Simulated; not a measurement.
Exchange-correlation energy per electron (eV) across the periodic table, ions of charge +4 in their NIST ground configurations, period by period with the f blocks last; some elements are not shown. All-electron calculation, Dirac Kohn-Sham, BLYP, spin-unpolarised, spherical densities, finite nucleus; open shells fill j = l - 1/2 first; Fermi nuclear charge, rms radius of each element as measured or else 0.836 A^(1/3) + 0.57 fm. Program: a radial shooting solver on a logarithmic mesh with Libxc functionals.

C -48.29  N -42.42  O -41.30  F -41.90  Ne -43.42
Mg -47.90  Al -50.58  Si -53.45  P -53.96  S -54.71  Cl -55.56  Ar -56.56
K -57.68  Ca -58.91  Sc -60.23  Ti -61.62  V -62.89  Cr -64.21  Mn -65.60  Fe -67.04  Co -68.53  Ni -70.06  Cu -71.63  Zn -73.24  Ga -74.89  Ge -76.57  As -77.71  Se -78.86  Br -79.96  Kr -81.09
Rb -82.22  Sr -83.38  Zr -85.73  Nb -86.81  Mo -87.92  Tc -89.05  Ru -90.19  Rh -91.36  Pd -92.54  Ag -93.74  Cd -94.96  In -96.20  Sn -97.45  Sb -98.46  Te -99.48  I -100.5  Xe -101.5
Cs -102.5  Ba -103.5  Lu -122.4  Hf -123.8  Ta -125.0  W -126.2  Re -127.4  Os -128.7  Ir -129.9  Pt -131.1  Au -132.3  Hg -133.6  Tl -134.8  Pb -136.1  Bi -137.2  Po -138.4  At -139.6  Rn -140.7
Fr -141.9  Ra -143.1  Lr -163.4  Rf -164.9  Db -166.4  Sg -167.9  Bh -169.4  Hs -170.9
La -104.5  Ce -105.5  Pr -106.7  Nd -107.9  Pm -109.2  Sm -110.4  Eu -111.7  Gd -113.0  Tb -114.3  Dy -115.6  Ho -117.0  Er -118.3  Tm -119.7  Yb -121.0
Ac -144.2  Th -145.4  Pa -146.7  U -148.0  Np -149.3  Pu -150.6  Am -151.9  Cm -153.3  Bk -154.7  Cf -156.1  Es -157.5  Fm -158.9  Md -160.4  No -161.9

Run times: 101 timed runs behind this took 0.04 to 5.1 s of wall time each (median 0.18 s), on one thread (processor not recorded).
